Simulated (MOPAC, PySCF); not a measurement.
C$_{10}$H$_{8}$N$_{2}$, SMILES `c1cccc(c1)-c1cncnc1` (C–C–C–C torsion 37°), neutral singlet in the gas phase. 

Z-matrix (Å, degrees):
```
C
C 1 1.4065
H 2 1.0921 1 119.63
C 2 1.3953 3 119.61 1 178.51
H 4 1.0925 2 119.67 3 1.11
C 4 1.3977 5 120.10 2 179.53
H 6 1.0924 4 120.20 5 0.43
C 6 1.3977 7 120.20 4 -180.00
H 8 1.0925 6 120.10 7 0.43
C 8 1.3953 9 119.67 6 -179.53
H 10 1.0921 8 119.61 9 1.11
C 1 1.4784 2 120.77 3 -1.54
C 12 1.4055 1 122.61 2 143.23
N 13 1.3319 12 122.88 1 179.73
C 14 1.3344 13 116.60 12 0.51
N 15 1.3344 14 126.26 13 -0.25
C 16 1.3319 15 116.60 14 -0.25
H 17 1.0963 16 116.89 15 -178.36
H 13 1.0963 14 116.89 15 -178.37
H 15 1.0964 14 116.87 13 179.74
```
Charge 0, spin multiplicity 1.

All levels are single points at this geometry (B3LYP-D3(BJ)/def2-SVP); Pople sets use spherical d functions. Orbital energies aren't observables, and empty levels follow the basis.

BP86/6-31G* in PySCF gives dipole (D) = 2.89.

### Question
Estimate the dipole (D) from each of these levels: PBE-D3(BJ)/def2-TZVP in PySCF; TPSSh-D3(BJ)/def2-TZVP in PySCF; B3LYP/3-21G in PySCF; B3LYP/6-311+G** in PySCF; M06-2X/6-31G* in PySCF; HF/3-21G in PySCF; HF/6-31G* in PySCF; HF/STO-3G in PySCF; AM1 in MOPAC; PM3 in MOPAC; PM6 in MOPAC; PM7 in MOPAC.

### Answer

| level | dipole (D) |
|---|---|
| PBE-D3(BJ)/def2-TZVP in PySCF | 2.89 |
| TPSSh-D3(BJ)/def2-TZVP in PySCF | 2.89 |
| B3LYP/3-21G in PySCF | 3.00 |
| B3LYP/6-311+G** in PySCF | 3.06 |
| M06-2X/6-31G* in PySCF | 2.89 |
| HF/3-21G in PySCF | 3.09 |
| HF/6-31G* in PySCF | 2.89 |
| HF/STO-3G in PySCF | 2.64 |
| AM1 in MOPAC | 2.48 |
| PM3 in MOPAC | 2.50 |
| PM6 in MOPAC | 2.96 |
| PM7 in MOPAC | 3.05 |
